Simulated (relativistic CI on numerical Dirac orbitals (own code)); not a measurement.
Calculated at this level of theory: Dirac-Coulomb-Breit CI, orbitals from a KLI potential per configuration, model QED (radiative potential, 1s self-energy scaled to tabulated hydrogen-like ionisation energies), unscaled Slater integrals (own radial code, finite nucleus).

The strongest absorption lines from the ground level of an ion, among the configurations computed and to levels below about 237 eV (vacuum wavelength in Å, gf): 54.670 (0.13), 63.000 (2.2), 63.753 (1.6), 64.777 (1), 66.284 (0.34), 66.580 (0.13), 68.633 (0.18), 70.031 (0.16).

Problem. Which ion is it?
A. Bh34+
B. Bh32+
C. Rf29+
D. Ds35+

Solution. B. Bh32+ has 75 electrons and the ground level 5s²5p⁶5d⁷ ⁴F9/2; the strongest line goes to 5s²5p⁶5d⁶5f ⁴G°11/2. The pattern of lines fixes the number of electrons, and along that sequence the line energies rise steadily with the charge (about as its square where n changes within one kind of shell, about linearly where n is kept but much faster in heavy ions where fine structure, which grows about as Z⁴, sets the gap, and irregularly where shells cross), which fixes Z. Configurations outside the model, such as inner-shell arrays, can give stronger lines. At this charge energies of transitions that change n are usually good to better than 1 %, and those within a shell (Δn = 0) to a few per cent. Terms inside the open d or f shell come out 10 to 20 % too wide with unscaled integrals.

LS names give the leading component of a level, which can be under half, so a name can repeat, a term be missing and a line seem to break the LS rules.

The run behind this took 3.4 s of wall time on one thread (processor not recorded).
